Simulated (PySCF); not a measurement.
A species of formula C3H13NOSi2 has this rotational fingerprint, computed with PBE0/pcSseg-1 in PySCF (dipole) on a GFN2-xTB geometry, gas phase:

- Rotational constants: A = 4661, B = 645.7, C = 617.9 MHz
- Dipole components: |μa| = 0.71 D, |μb| = 0.06 D, |μc| = 0.41 D
- Inertial defect: -73.25 u·Å²
- κ: -0.99

Question: Which candidate fits, each taken in the one conformer that was computed?
A. `[CH3:1][CH2:2][Si@:3]([CH3:4])([OH:5])[SiH2:6][NH2:7]` with C1–C2–Si3–C4 -69°, C2–Si3–O5–H 166°, C2–Si3–Si6–N7 16°, Si3–Si6–N7–H -176° and 46°
B. `[CH3:1][CH:2]([CH3:3])[NH:4][SiH2:5][O:6][SiH3:7]` with C1–C2–N4–Si5 -89°, C2–N4–Si5–O6 175°, N4–Si5–O6–Si7 154°
C. `[CH3:1][O:2][SiH2:3][CH2:4][N:5]([CH3:6])[SiH3:7]` with C1–O2–Si3–C4 -175°, O2–Si3–C4–N5 -111°, Si3–C4–N5–C6 71°

Answer: B. It is CC(C)N[SiH2]O[SiH3], a near-prolate asymmetric top, point group C1. The candidates at the same level (rigid rotor, commonest isotopes):

```csv
SMILES,A (MHz),B (MHz),C (MHz),μa (D),μb (D),μc (D),Δ (u·Å²),point group,rotor
CO[SiH2]CN(C)[SiH3],4806,716.4,664.3,1.41,0.28,0.11,-49.87,C1,near-prolate asymmetric top
CC(C)N[SiH2]O[SiH3],4661,645.7,617.9,0.71,0.06,0.41,-73.25,C1,near-prolate asymmetric top
CC[Si@](C)(O)[SiH2]N,1776,1334,1041,0.36,0.67,0.17,-177.90,C1,asymmetric top
```

`CC[Si@](C)(O)[SiH2]N` has B 107 % too high; `CO[SiH2]CN(C)[SiH3]` has B 11 % too high. No structure here is proved a minimum.

Timing: 3 timed runs behind this (PBE0/pcSseg-1 NMR shielding; inputs of 20 atoms) needed 36 to 97 s of wall time each, on one thread of various Arm Neoverse and Intel Xeon processors. The hosts were shared with other jobs.
